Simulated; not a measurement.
`CBC(C)F` + `[SiH3]C[AsH2]` → `C[AsH]C[SiH3]` + `CBCF`  (substitution at a C–C bond)

Computed with an electronic-structure code on PBE0-D4/def2-TZVP structures; ΔE is electronic, products minus reactants. CCSD(T)/CBS adds triple-zeta CCSD(T) − MP2 to the extrapolated MP2 energy (def2 sets, frozen cores). DFT in def2-TZVPP. For As outer-core shells are correlated without core-valence functions, which leaves a few kJ/mol of doubt a bond. Scalar relativity is left out up to krypton. Each species was taken in one conformer, which may not be the lowest.

```
             level  ΔE (kJ/mol)
               PBE         -0.9
CCSD(T)/def2-TZVPP         -2.8
```

What does CCSD(T)/CBS give? (Estimate.)

Computed: -1.5 kJ/mol. The listed levels differ from it by 0.6, -1.3 kJ/mol.

Largest T1 diagnostic among the species: 0.011.

CCSD(T)/CBS has its own doubt, a few kJ/mol and more with outer-core shells, so smaller differences from it don't rank the levels.

Wall times of runs on species here: PBE0-D4/def2-TZVP vibrational analysis (3 runs), 92 s to 3.7 min each. They ran on 2 to 4 threads of various AMD EPYC, Arm Neoverse and Intel Xeon processors. Shared hosts; development build.
